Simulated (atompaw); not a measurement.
## lanthanum (La): PAW (atompaw) pseudisation with PBE, scalar-relativistic reference atom.

```json
{
 "Element": "lanthanum (La)",
 "Generator": "atompaw 4.2.0.5",
 "Type": "PAW",
 "Functional": "PBE",
 "Relativity": "scalar-relativistic",
 "Frozen core": "[Kr] 4d10 5s2",
 "Valence charge": "9",
 "Reference configuration": "4f0 5p6 5d1 6s2 6p0",
 "Partial waves": "6s (bound): rc 3.00 bohr; 6s channel at 0.75 Ry: rc 3.00 bohr; 5p (bound): rc 3.00 bohr; 6p (bound, empty): rc 3.00 bohr; 5d (bound): rc 3.00 bohr; 5d channel at 0.35 Ry: rc 3.00 bohr; 4f (bound, empty): rc 1.20 bohr; 4f channel at 4.05 Ry: rc 1.20 bohr",
 "Local potential": "vpsmatchnc scheme with l = 4 at -0.5 Ry, radius 2.25 bohr",
 "Core correction": "smooth core density matched at 2.85 bohr",
 "Augmentation charge": "sinc compensation charge, radius 2.25 bohr; PAW radius 3.00 bohr; waves and projectors: modrrkj vanderbiltortho"
}
```

All-electron outer shells of the reference configuration (PBE, scalar-relativistic, ld1.x):

```
shell  level (eV)  outermost node (bohr)  outermost maximum (bohr)
   4d     -103.85                   0.32                      0.68
   5s      -38.92                   0.77                      1.41
   5p      -22.40                   0.83                      1.58
   4f       -4.35                      –                      0.75
   6s       -3.68                   1.86                      3.84
   5d       -3.09                   0.95                      2.21
   6p       -1.35                   2.21                      4.93
```

Problem. Is a potential produced?

Solution. No. atompaw 4.2.0.5 stopped with "atompaw: The overlap operator has at least one negative eigenvalue!": the overlap operator built from these waves and projectors is not positive definite.

Cost: the atompaw run behind this lasted 8.9 s of wall time on one thread (processor not recorded).
